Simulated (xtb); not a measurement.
C6H12BO2, charge +1, singlet, at a GFN2-xTB geometry (a state made from the parent by changing its charge); GFN2-xTB with ALPB(acetone) (xtb).

Here is a job for xtb.
```
$ xtb mol.xyz --gfn 2 --chrg 1 --alpb acetone --json

# file mol.xyz
21

C      1.49202579     1.21349012    -0.64470143
C      0.79342459    -0.05676484    -0.21146057
C      1.32126196    -1.26917907    -0.93992452
O      1.20805843    -0.24802578     1.26640390
B      0.08172798     0.01706875     1.77838249
O     -1.08704255     0.27329974     1.36687474
C     -0.80952369     0.05340257    -0.13885228
C     -1.54379516    -1.22430206    -0.48178847
C     -1.40301144     1.25210583    -0.83892589
H      2.56542186     1.08621440    -0.52444815
H      1.18631217     2.06958749    -0.04996221
H      1.28877669     1.41363096    -1.69324165
H      0.93776721    -2.19915933    -0.53375553
H      2.40548611    -1.28784483    -0.86298552
H      1.05365341    -1.20402808    -1.99174852
H     -2.60175074    -1.09380162    -0.26606015
H     -1.43738874    -1.44466833    -1.54052334
H     -1.18407259    -2.06911976     0.09869495
H     -0.98470160     2.18935716    -0.48752644
H     -1.23293681     1.16658505    -1.90941809
H     -2.47562624     1.27319618    -0.66324802
```

What the program printed (banner, timings and long lists left out):

```
   ID    Z sym.   atoms
    1    6 C      1-3, 7-9
    2    8 O      4, 6
    3    5 B      5
    4    1 H      10-21

           -------------------------------------------------
          |                Calculation Setup                |
           -------------------------------------------------

           -------------------------------------------------
          |                 G F N 2 - x T B                 |
           -------------------------------------------------

      * Solvation model:               ALPB
        Solvent                        acetone
        Parameter file                 internal GFN2-xTB/ALPB
        Dielectric constant                2.0700E+01
        Reference state                gsolv [1 M gas/solution]
        Free energy shift                  5.9241E-03 Eh       3.7175E+00 kcal/mol
        Temperature                        2.9815E+02 K
        Density                            7.9000E-01 kg/L
        Solvent mass                       5.8080E+01 g/mol
        Interaction kernel             P16
        Born radius scaling (c1)           1.8274E+00
        Born radii integrator          GBOBC
        Born offset                        0.0000E+00 a0       0.0000E+00 AA
        H-bond correction              true
        Ion screening                  false
        Surface tension                    1.0000E-05 Eh       1.5569E+01 dyn/cm
        Grid points                               230 per atom

          ...................................................
          :                      SETUP                      :
          :.................................................:
          :  # basis functions                  48          :
          :  # atomic orbitals                  48          :
          :  # shells                           30          :
          :  # electrons                        50          :
          :  max. iterations                   250          :
          :  Hamiltonian                  GFN2-xTB          :
          :  restarted?                      false          :
          :  GBSA solvation                   true          :
          :  PC potential                    false          :
          :  electronic temp.          300.0000000     K    :
          :  accuracy                    1.0000000          :
          :  -> integral cutoff          0.2500000E+02      :
          :  -> integral neglect         0.1000000E-07      :
          :  -> SCF convergence          0.1000000E-05 Eh   :
          :  -> wf. convergence          0.1000000E-03 e    :
          :  Broyden damping             0.4000000          :
          :  net charge                          1          :
          :  unpaired electrons                  0          :
          ...................................................

 iter      E             dE          RMSdq      gap      omega  full diag
   1    -28.1462161 -0.281462E+02  0.559E+00    5.51       0.0  T
   2    -28.3267550 -0.180539E+00  0.370E+00    2.41       1.0  T
   3    -28.3342978 -0.754287E-02  0.181E+00    3.66       1.0  T
   4    -28.3452660 -0.109681E-01  0.503E-01    2.55       1.0  T
   5    -28.3531326 -0.786663E-02  0.225E-01    2.93       1.0  T
   6    -28.3527259  0.406687E-03  0.147E-01    3.02       1.0  T
   7    -28.3532265 -0.500640E-03  0.193E-02    2.91       1.1  T
   8    -28.3532264  0.198057E-06  0.125E-02    2.93       1.7  T
   9    -28.3532294 -0.307427E-05  0.989E-04    2.92      22.1  T
  10    -28.3532294  0.246468E-08  0.555E-04    2.92      39.3  T
  11    -28.3532294 -0.685636E-08  0.524E-05    2.92     416.1  T

   *** convergence criteria satisfied after 11 iterations ***

         :::::::::::::::::::::::::::::::::::::::::::::::::::::
         ::                     SUMMARY                     ::
         :::::::::::::::::::::::::::::::::::::::::::::::::::::
         :: total energy             -28.011888423503 Eh    ::
         :: total w/o Gsasa/hb       -27.998867812578 Eh    ::
         :: gradient norm              0.002975143413 Eh/a0 ::
         :: HOMO-LUMO gap              2.918472115206 eV    ::
         ::.................................................::
         :: SCC energy               -28.353130476362 Eh    ::
         :: -> isotropic ES            0.146115476063 Eh    ::
         :: -> anisotropic ES         -0.009544423903 Eh    ::
         :: -> anisotropic XC          0.009544992393 Eh    ::
         :: -> dispersion             -0.014672936235 Eh    ::
         :: -> Gsolv                  -0.076196885586 Eh    ::
         ::    -> Gelec               -0.063176274661 Eh    ::
         ::    -> Gsasa               -0.016398089926 Eh    ::
         ::    -> Ghb                 -0.002546662262 Eh    ::
         ::    -> Gshift               0.005924141264 Eh    ::
         :: repulsion energy           0.341242052859 Eh    ::
         :: add. restraining           0.000000000000 Eh    ::
         :: total charge               1.000000000000 e     ::
         :::::::::::::::::::::::::::::::::::::::::::::::::::::

           -------------------------------------------------
          |                Property Printout                |
           -------------------------------------------------

    * Orbital Energies and Occupations

         #    Occupation            Energy/Eh            Energy/eV
      -------------------------------------------------------------
         1        2.0000           -0.8044428             -21.8900
       ...           ...                  ...                  ...
        13        2.0000           -0.5788824             -15.7522
        14        2.0000           -0.5681794             -15.4609
        15        2.0000           -0.5642061             -15.3528
        16        2.0000           -0.5457720             -14.8512
        17        2.0000           -0.5228990             -14.2288
        18        2.0000           -0.5138425             -13.9824
        19        2.0000           -0.5102802             -13.8854
        20        2.0000           -0.5066412             -13.7864
        21        2.0000           -0.5043170             -13.7232
        22        2.0000           -0.5029421             -13.6858
        23        2.0000           -0.4981987             -13.5567
        24        2.0000           -0.4874673             -13.2647
        25        2.0000           -0.4817556             -13.1092 (HOMO)
        26                         -0.3745037             -10.1908 (LUMO)
        27                         -0.2461631              -6.6984
        28                         -0.1592314              -4.3329
        29                         -0.1150801              -3.1315
        30                         -0.0795399              -2.1644
        31                          0.0381793               1.0389
        32                          0.0420605               1.1445
        33                          0.0626864               1.7058
        34                          0.0993420               2.7032
        35                          0.1349168               3.6713
        36                          0.1435993               3.9075
       ...                                ...                  ...
        48                          0.7219360              19.6449
      -------------------------------------------------------------
                  HL-Gap            0.1072519 Eh            2.9185 eV
             Fermi-level           -0.4281296 Eh          -11.6500 eV

     #   Z          covCN         q      C6AA      α(0)
     1   6 C        3.755    -0.156    23.583     6.924
     2   6 C        4.025     0.126    18.460     6.103
     3   6 C        3.755    -0.156    23.572     6.923
     4   8 O        1.606    -0.249    18.164     5.752
     5   5 B        2.163     0.588    25.965    10.526
     6   8 O        1.606    -0.249    18.164     5.752
     7   6 C        4.025     0.126    18.460     6.103
     8   6 C        3.755    -0.156    23.583     6.924
     9   6 C        3.755    -0.156    23.572     6.923
    10   1 H        0.925     0.110     1.696     2.037
    11   1 H        0.925     0.083     1.946     2.181
    12   1 H        0.925     0.119     1.617     1.989
    13   1 H        0.925     0.096     1.817     2.108
    14   1 H        0.925     0.112     1.677     2.025
    15   1 H        0.925     0.119     1.620     1.991
    16   1 H        0.925     0.110     1.696     2.037
    17   1 H        0.925     0.119     1.617     1.989
    18   1 H        0.925     0.083     1.945     2.181
    19   1 H        0.925     0.096     1.817     2.108
    20   1 H        0.925     0.119     1.620     1.991
    21   1 H        0.925     0.112     1.677     2.025

 Mol. C6AA /au·bohr⁶  :       3263.500728
 Mol. C8AA /au·bohr⁸  :      75322.005500
 Mol. α(0) /au        :         86.591757

Wiberg/Mayer (AO) data.
largest (>0.10) Wiberg bond orders for each atom

 ---------------------------------------------------------------------------
     #   Z sym  total        # sym  WBO       # sym  WBO       # sym  WBO
 ---------------------------------------------------------------------------
     1   6 C    3.968 --     2 C    1.016    11 H    0.974    10 H    0.967
                            12 H    0.952
     2   6 C    3.825 --     1 C    1.016     3 C    1.016     7 C    0.910
                             4 O    0.719
     3   6 C    3.964 --     2 C    1.016    13 H    0.970    14 H    0.967
                            15 H    0.948
     4   8 O    2.395 --     5 B    1.498     2 C    0.719     6 O    0.113
     5   5 B    3.265 --     6 O    1.498     4 O    1.498
     6   8 O    2.395 --     5 B    1.498     7 C    0.719     4 O    0.113
     7   6 C    3.825 --     8 C    1.016     9 C    1.016     2 C    0.910
                             6 O    0.719
     8   6 C    3.968 --     7 C    1.016    18 H    0.974    16 H    0.967
                            17 H    0.952
     9   6 C    3.964 --     7 C    1.016    19 H    0.970    21 H    0.967
                            20 H    0.948
    10   1 H    0.988 --     1 C    0.967
    11   1 H    0.993 --     1 C    0.974
    12   1 H    0.986 --     1 C    0.952
    13   1 H    0.991 --     3 C    0.970
    14   1 H    0.987 --     3 C    0.967
    15   1 H    0.986 --     3 C    0.948
    16   1 H    0.988 --     8 C    0.967
    17   1 H    0.986 --     8 C    0.952
    18   1 H    0.993 --     8 C    0.974
    19   1 H    0.991 --     9 C    0.970
    20   1 H    0.986 --     9 C    0.948
    21   1 H    0.987 --     9 C    0.967
 ---------------------------------------------------------------------------

Topologies differ in total number of bonds
Writing topology from bond orders to xtbtopo.mol

molecular dipole:
                 x           y           z       tot (Debye)
 q only:       -0.035      -0.007      -0.765
   full:        0.001       0.000       0.018       0.045
molecular quadrupole (traceless):
                xx          xy          yy          xz          yz          zz
 q only:       -0.245       0.843      -0.702       0.047      -0.023       0.947
  q+dip:       -1.503       1.002      -1.707       0.207       0.001       3.210
   full:       -3.250       1.383      -1.574       0.358      -0.002       4.823

           -------------------------------------------------
          | TOTAL ENERGY              -28.011888423503 Eh   |
          | GRADIENT NORM               0.002975143413 Eh/α |
          | HOMO-LUMO GAP               2.918472115206 eV   |
           -------------------------------------------------

normal termination of xtb
```
